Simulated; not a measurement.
Reactions of C2H7IO2Si, SMILES `CO[SiH](I)OC`.

Computed with an electronic-structure code on PBE0-D4/def2-TZVP structures; ΔE is electronic, products minus reactants. CBS: MP2 limit from def2 TZ/QZ plus the TZ coupled-cluster correction, frozen cores. This one scheme is used for every species, atoms too. Functionals use def2-TZVPP. No spin–orbit coupling; open shells (•) take unrestricted orbitals. Spin–orbit coupling would lower the free atoms: a little for C, O, Si; strongly for I. def2 core potentials past Kr. For Br, I outer-core shells are correlated without core-valence functions, so the limit isn't a true one: a few kJ/mol of doubt a bond, and 10 to 20 or more in all where bonds break to atoms. Scalar relativity is left out up to krypton. Each species was taken in one conformer, which may not be the lowest.

```csv
reaction,CCSD(T)/CBS(def2) (kJ/mol)
`CO[SiH](I)OC` + HCl → `CO[SiH](Cl)I` + CH₃OH,20
`CO[SiH](I)OC` + HCl → `CO[SiH](Cl)OC` + HI,-8
`CO[SiH](I)OC` → `CO[Si]OC` + HI,?
`CO[SiH](I)OC` + `C#C` → `C#C[SiH](OC)OC` + HI,58
`CO[SiH](I)OC` + HBr → `CO[SiH](Br)OC` + HI,-5
`CO[SiH](I)OC` + `C=CC` → `C=CC[SiH](OC)OC` + HI,?
`CO[SiH](I)OC` → 2 C• + 7 H• + I• + 2 O• + Si•,4870
`CO[SiH](I)OC` → I• + `CO[SiH]OC`•,394
`CO[SiH](I)OC` + H–F → `CO[SiH](F)OC` + HI,-58
`CO[SiH](I)OC` + H₂ → `CO[SiH2]OC` + HI,?
```

(1) Fill in the missing values. (An estimate is asked.)

Largest T1 diagnostic: 0.014, for `CO[Si]OC`.

Results:

(1) The program gave: `CO[SiH](I)OC` → `CO[Si]OC` + HI: +247.5 kJ/mol; `CO[SiH](I)OC` + `C=CC` → `C=CC[SiH](OC)OC` + HI: +100.3 kJ/mol; `CO[SiH](I)OC` + H₂ → `CO[SiH2]OC` + HI: +84.7 kJ/mol.

Wall-clock times of runs on species here (2 to 20 atoms): PBE0-D4/def2-TZVPP single point (18 runs), 0.05 to 14 s each on 2 to 4 threads, plus one NVIDIA H100 GPU for 6 of the runs; PBE0-D4/def2-TZVP relaxation (18 runs), 0.15 to 96 s each on 2 to 4 threads, plus one NVIDIA H100 GPU for 7 of the runs. They ran on AMD EPYC 7R13 or Intel Xeon Platinum 8259CL (where recorded). Some hosts and some GPUs were shared, and the program was a development build.
